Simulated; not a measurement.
def2 core potentials replace the inner electrons of Sn.

Species: adamantane-like cage (HSn)3(methylSn)O6 (charge 0, multiplicity 1).

Give a relaxed geometry from B3LYP-D3(BJ)/def2-SVP.

the end point of this relaxation.
Cartesian coordinates (Å) in one orientation:
```xyz
17

Sn     0.737     0.736     0.736
Sn     0.727    -1.666    -1.719
Sn    -1.720     0.727    -1.665
Sn    -1.666    -1.719     0.730
O      1.748    -0.459    -0.508
O     -0.508     1.748    -0.459
O     -0.458    -0.507     1.749
O     -2.716    -0.509    -0.459
O     -0.461    -2.716    -0.508
O     -0.510    -0.461    -2.716
H      1.701    -2.630    -2.725
H     -2.727     1.702    -2.629
H     -2.629    -2.725     1.705
C      1.970     1.970     1.967
H      1.753     1.737     3.018
H      1.737     3.020     1.750
H      3.020     1.752     1.734
```
